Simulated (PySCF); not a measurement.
# A series of related compounds

GIAO PBE0/pcSseg-1 with x2c-TZVPall-2c (s decontracted) on the heavy atoms, X2C, PBE0-D3(BJ)/def2-SVP geometries, gas phase, PySCF. M is the heaviest atom of each compound, L the lightest kind of atom bonded to it; the spin change is spin–orbit less spin-free X2C; one conformer each, equivalent atoms averaged; a dash stands where the basis or a missing run makes a value unusable.

Known, with spin–orbit coupling:
| compound | M | σ(M), ppm | δ(M), ppm (reference) | L | σ(L), ppm | spin change at L, ppm | size of Vzz(M), au |
| --- | --- | --- | --- | --- | --- | --- | --- |
| In(NHMe2)Cl3 | In | 3940 | 39 (InCl4-) | N | 215.7 | 0.0 | 1.40 |

Task: Fill in the table for: In(OMe2)Cl3; In(SMe2)Cl3.

Result: 
| compound | M | σ(M), ppm | δ(M), ppm (reference) | L | σ(L), ppm | spin change at L, ppm | size of Vzz(M), au |
| --- | --- | --- | --- | --- | --- | --- | --- |
| In(OMe2)Cl3 | In | 3997 | -18 (InCl4-) | O | 319.9 | +2.3 | 2.39 |
| In(SMe2)Cl3 | In | 3923 | 56 (InCl4-) | – | – | – | 1.72 |

Timing: 6 timed runs behind this (inputs of 13 to 14 atoms) took 60 s to 3.9 min of wall time each (median 2 min), on one thread of AMD EPYC 9R45 or Intel Xeon 6975P-C. The hosts were shared with other jobs, which can slow a run.
